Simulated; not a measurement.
Results of a calculation; reference values are marked as such.
Ionisation of neutral polonium, [Hg] 6p4, to Po+, [Hg] 6p3, under several functionals. Scalar-relativistic Kohn-Sham, spin-polarised, spherical densities, finite nucleus; open shells are filled with parallel spins first (spin-orbit coupling, left out, can overturn this in heavy ions); a radial shooting solver on a logarithmic mesh with Libxc functionals.

functional                                        E(Po) (hartree)  Exc (hartree)  IE (eV)  -e(HOMO) (eV)  <r> HOMO (bohr)  IE error (eV)
exchange-only PBE                                     -22180.3256      -397.5187    7.205          4.000            2.949         -1.213
PW91                                                  -22187.4342      -404.6934    8.284          4.981            2.852         -0.134
exchange-only B88                                     -22181.9994      -399.1933    7.127          3.971            2.920         -1.291
RPBE                                                  -22186.0633      -403.3318    8.086          4.807            2.872         -0.332
MS2 meta-GGA                                          -22184.9515      -401.3524    8.113          4.857            2.852         -0.305
LDA (Slater exchange, Perdew-Zunger correlation)      -22173.7858      -391.1029    8.668          5.294            2.842         +0.249
exchange-only r2SCAN                                  -22182.9112      -398.1318    6.675          3.769            2.911         -1.743

NIST Atomic Spectra Database: 8.418 eV (measured). Closest: PW91. The Delta-SCF values span 1.99 eV, the total energies 13.65 hartree. The highest occupied level is 6p. Open shells are spherical and high-spin; term and fine-structure splittings are not resolved. Spin-orbit splitting is averaged out at the scalar-relativistic level.

Time and hardware: 14 timed runs behind this took 0.23 to 0.3 s of wall time each (median 0.28 s), on one thread (processor not recorded).
